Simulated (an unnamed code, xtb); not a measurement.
One start, two levels: FH5O2Si2 (intended: SMILES O[SiH2][Si@H](O)F), torsions set: O1-Si2-Si3-F5 = 60 deg, H6-O1-Si2-Si3 = 0 deg, Si2-Si3-O4-H10 = -120 deg.

```xyz
10

O      1.0442    -0.4554     2.1233
Si     0.9758    -0.6850     0.4239
Si    -0.8249     0.3509    -0.3986
O     -0.8974     0.1168    -2.0973
F     -0.7290     1.9998    -0.0586
H      0.2482     0.0950     2.3334
H      0.8942    -2.1221     0.1228
H      2.1846    -0.1223    -0.1956
H     -2.0335    -0.2081     0.2248
H     -0.8623     1.0305    -2.4781
```
Charge 0, spin multiplicity 1.

With GFN2-xTB (xtb 6.7.1) the first stationary point (minimum) lies 69.6 kJ/mol below the start; the intended bonds are there; point group C1.

Problem. What does PBE0/def2-TZVP, restricted as run in the unnamed code give from the same start?

Solution. The same connectivity: the first stationary point (minimum) lies 55.6 kJ/mol below the start; the intended bonds are there; point group C1.
Bond lengths (Å): O1–Si2 1.654, O1–H6 0.958, Si2–Si3 2.351, Si2–H7 1.484, Si2–H8 1.491, Si3–O4 1.637, Si3–F5 1.609, Si3–H9 1.488, O4–H10 0.959; angles (°): Si2–O1–H6 117.3, O1–Si2–Si3 110.8, O1–Si2–H7 105.8, O1–Si2–H8 111.9, Si3–Si2–H7 110.6, Si3–Si2–H8 108.8, H7–Si2–H8 108.9, Si2–Si3–O4 107.6, Si2–Si3–F5 107.5, Si2–Si3–H9 116.4, O4–Si3–F5 110.4, O4–Si3–H9 110.2, F5–Si3–H9 104.6, Si3–O4–H10 118.9. PBE0: Another start of this set ends 2.54 kJ/mol lower at this level (same bonds; that end against this one: another conformation, O–Si–Si–O torsions 19° against 166°; C1). Bonds are judged by distance (1.2 times the sum of covalent radii, 1.32 for bridging hydrogen, 1.5 where pieces are held stiffly; atoms across a flat four-ring of two O, N, S or halogen bridges, and doubly bridged s-block atoms, are not joined).
